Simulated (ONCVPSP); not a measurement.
**Pseudopotential generation for Al (Z = 13): ONCV, LDA (Perdew-Wang 92), scalar-relativistic.**

ONCVPSP 4.0.1 input, shortened (lines: element, Z, core and valence counts, functional; n l f; lmax; l rc ep ncon nbas qcut; lloc lpopt rc5 dvloc0; l nproj debl; icmod fcfact rcfact), LDA (Perdew-Wang 92), scalar-relativistic:

```
  Al 13.00    3    2  -001012      upf
    1    0    2.00
    2    0    2.00
    2    1    6.00
    3    0    2.00
    3    1    1.00
    2
    0    0.75    0.00    4    8    9.90
    1    2.25    0.00    3    7    3.20
    2    2.10    0.25    4    8    4.80
    4    5    0.50    4.00
    0    2    3.80
    1    2    1.30
    2    2    0.50
    3    2.75    1.75
```

All-electron outer shells of the reference configuration (LDA (PZ), scalar-relativistic, ld1.x):

```csv
shell,level (eV),outermost node (bohr),outermost maximum (bohr)
2s,-107.50,0.17,0.50
2p,-69.71,–,0.43
3s,-7.84,0.80,2.06
3p,-2.79,0.82,2.64
```

(1) Does the generator finish with these settings?

Results:

(1) No. ONCVPSP 4.0.1 stopped with "oncvpsp: lschvkbb ERROR 1 0 100": the bound-state solver with the separable projectors failed. The 3s radius of 0.75 bohr lies inside the outermost node of the all-electron wave at 0.80 bohr.

Run time: the ONCVPSP run behind this lasted 1.6 s of wall time on one thread (processor not recorded).
